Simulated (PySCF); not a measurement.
**Telling isomers of C$_{4}$H$_{11}$NO$_{3}$Si$_{2}$ apart by NMR**

One computed conformer, rapidly exchanging positions averaged, isolated molecule, relativity neglected. GFN2-xTB structure; σ from GIAO-PBE0/pcSseg-1; PySCF 2.14.0 with density-fitted response routines.

Shifts are taken against calculated references (same method and geometry level): ¹H (σ = 31.72 ppm) and ¹³C (σ = 186.93 ppm) vs TMS. Where no couplings were computed, multiplicities follow the n + 1 count of equivalent neighbours, and m marks all less simple cases (inequivalent or close neighbours, rings, F or P nearby). Acid and N–H amide carbonyl carbons lie up to 10 ppm further downfield in solution (hydrogen bonding). Shifts are as computed. Against solution values, carbons near 30 ppm lie about +3 ppm off and those near 130 ppm about +5 ppm. Of 1309 compounds with measured shifts, 239 miss one by over three times the rms of a fit or turn the order of signals round; such compounds aren't used in these exercises. Groups on amide-type nitrogens are kept apart (slow C–N rotation). OH and NH positions are gas-phase values without hydrogen bonding to other molecules.

(1) Tabulate the signals of `NC(=O)CCOC(=O)[SiH2][SiH3]`, `CN[SiH2]OC(=O)/C=C/O[SiH3]`, `N[Si@@]1(O[SiH3])CCOC(=O)C1` and their relative energies.

(2) What is the quickest way to tell NC(=O)CCOC(=O)[SiH2][SiH3] from N[Si@@]1(O[SiH3])CCOC(=O)C1?

(3) What is the quickest way to tell NC(=O)CCOC(=O)[SiH2][SiH3] from CN[SiH2]OC(=O)/C=C/O[SiH3]?

(4) What is the quickest way to tell CN[SiH2]OC(=O)/C=C/O[SiH3] from N[Si@@]1(O[SiH3])CCOC(=O)C1?

Results:

(1) 
| SMILES | carbon types | δC | δH | E rel. (kcal/mol) |
| --- | --- | --- | --- | --- |
| NC(=O)CCOC(=O)[SiH2][SiH3] | 2×C 2×CH2 | 195.2, 171.5, 68.1, 43.6 | 8.23 (br, 1H), 4.59 (t, 2H), 4.43 (br, 1H), 4.22 (q, 2H), 3.63 (t, 3H), 2.44 (t, 2H) | 71.6 |
| CN[SiH2]OC(=O)/C=C/O[SiH3] | 1×C 2×CH 1×CH3 | 173.1, 170.2, 105.9, 29.1 | 7.92 (d, 1H), 5.18 (d, 1H), 5.13 (s, 2H), 5.00 (s, 3H), 2.74 (s, 3H), 1.20 (br s, 1H) | 42.0 |
| N[Si@@]1(O[SiH3])CCOC(=O)C1 | 1×C 3×CH2 | 174.9, 66.0, 30.7, 20.6 | 5.17 (s, 3H), 4.57 (m, 1H), 4.02 (m, 1H), 2.32 (m, 1H), 2.01 (m, 1H), 1.19 (m, 1H), 0.74 (m, 1H), 0.68 (br s, 2H) | 0.0 |

Energies are electronic energies at PBE0/pcSseg-1 on these geometries, without zero-point or thermal terms, each for the one conformer computed, which needn't be the lowest.

(2) Both give the same number of carbon signals, but DEPT or the intensities differ. The first has a carbonyl carbon (C) at 195.2 ppm, the second an sp3 CH2 bonded to Si at 20.6 ppm. Their most deshielded carbons lie at 195.2 and 174.9 ppm. In the proton spectra the most deshielded non-exchanging signals are 4.59 (t, 2H) and 5.17 (s, 3H).

(3) Both give the same number of carbon signals, but DEPT or the intensities differ. The first has an sp3 CH2 bonded to O at 68.1 ppm, the second an alkene carbon bearing oxygen (CH) at 170.2 ppm. Their most deshielded carbons lie at 195.2 and 173.1 ppm. In the proton spectra the most deshielded non-exchanging signals are 4.59 (t, 2H) and 7.92 (d, 1H).

(4) Both give the same number of carbon signals, but DEPT or the intensities differ. The first has an alkene carbon bearing oxygen (CH) at 170.2 ppm, the second an sp3 CH2 bonded to O at 66.0 ppm. Their most deshielded carbons lie at 173.1 and 174.9 ppm. In the proton spectra the most deshielded non-exchanging signals are 7.92 (d, 1H) and 5.17 (s, 3H).

Cost: 3 timed runs behind this (PBE0/pcSseg-1 NMR shielding; inputs of 21 atoms) took 52 to 56 s of wall time each, on one thread of Arm Neoverse V2. The hosts were shared, so the times are rough.
